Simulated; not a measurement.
Species: H6Si3, SMILES `[SiH2]1[SiH2][SiH2]1` (charge 0, multiplicity 1), formula H6Si3.

Task: How many basis functions does frozen-core CCSD(T)/cc-pVTZ // CAM-B3LYP-D3(BJ)/def2-TZVP use, how many core orbitals are frozen, and how many electrons are correlated?

Result: 186 basis functions and 15 frozen orbitals, which leaves 18 correlated electrons. Core time is of the order of seconds.
